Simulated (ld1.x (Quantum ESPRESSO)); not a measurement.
Eu (Z = 63): PAW pseudisation with revPBE, scalar-relativistic reference atom.

```
Element                 : Eu (Z = 63)
Generator               : ld1.x (Quantum ESPRESSO) 7.5
Type                    : PAW
Functional              : revPBE
Relativity              : scalar-relativistic
Frozen core             : [Kr] 4d10
Valence charge          : 17
Reference configuration : 4f7 5s2 5p6 5d0 6s2 6p0
Partial waves           : 5s (bound): rcut 1.75, rcutus 1.90 bohr; 6s (bound): rcut 1.75, rcutus 1.90 bohr; 5p (bound): rcut 2.45, rcutus 2.95 bohr; 6p (bound, empty): rcut 2.45, rcutus 2.95 bohr; 5d (bound, empty): rcut 3.70, rcutus 4.40 bohr; 5d channel at 1.7 Ry: rcut 3.70, rcutus 4.40 bohr; 4f (bound): rcut 1.30, rcutus 1.40 bohr; 4f channel at 0.7 Ry: rcut 1.30, rcutus 1.40 bohr
Local potential         : all-electron potential smoothed inside 2.75 bohr (lloc = -1)
Core correction         : Bessel-smoothed model core inside 1.45 bohr
Augmentation charge     : PSQ, inside the norm-conserving radii
```

Calculated quality:

| Quantity | Value |
| --- | --- |
| Configuration tests | test run stopped at test 3 of 7 (negative rho) |
| Lowest eigenvalue of the overlap operator | -0.20 (p channel); it is negative, so in a basis up to 400 Ry S is not positive definite and the file is unfit for use |
| Density cutoff estimated by the generator | 372 Ry |

The ghost test of this file was not conclusive. Its overlap operator is not positive definite in a basis up to 400 Ry (lowest eigenvalue p -0.20), so the file is unfit for use: the generalised eigenproblem breaks down once the basis is large enough, and its test numbers describe a broken file.

Generation and tests took about 1.7 s on one core of a shared server CPU.
